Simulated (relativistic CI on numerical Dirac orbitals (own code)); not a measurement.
What each ingredient does to the levels of Ts¹¹⁶⁺

Base calculation: Dirac-Coulomb-Breit CI, KLI orbitals optimised for each configuration, model QED (radiative potential, 1s self-energy scaled to tabulated hydrogen-like ionisation energies up to Z = 110 and extrapolated).

CI space: 1s, 2s, 2p, 3s, 3p, 3d, 4s, 4p, 4d, 4f, 5s, 5p, 5d, 5f, 5g, 6s, 6p, 6d. Levels of other configurations are missing.

Variants: (1) QED terms removed; (2) non-relativistic limit. Shifts of the energy above 1s 2S_1/2, in eV, for the lowest level and the first level of each name with at least 55 % of one term (blank where a level changes its place among those of its configuration and J or its character, or is not in the variant):

```tsv
Level	Base	Δ(1)	Δ(2)
1s 2S_1/2	0	0	0
2p 2P°_1/2	176098	+539	-36457
2s 2S_1/2	176750	+462	-37103
2p 2P°_3/2	192400	+559	-52759
3p 2P°_1/2	214338	+583	-48829
3s 2S_1/2	214524	+558	-49013
3d 2D_3/2	219176	+594	-53667
3p 2P°_3/2	219186	+585	-53676
3d 2D_5/2	220137	+593	-54628
4p 2P°_1/2	226906	+590	-52343
4s 2S_1/2	226980	+581	-52416
4d 2D_3/2	228891	+595	-54328
4p 2P°_3/2	228895	+591	-54332
4f 2F°_5/2	229302	+596	-54739
```

Cost: 3 timed runs behind this needed 0.16 to 1.2 s of wall time each, on one thread (processor not recorded).
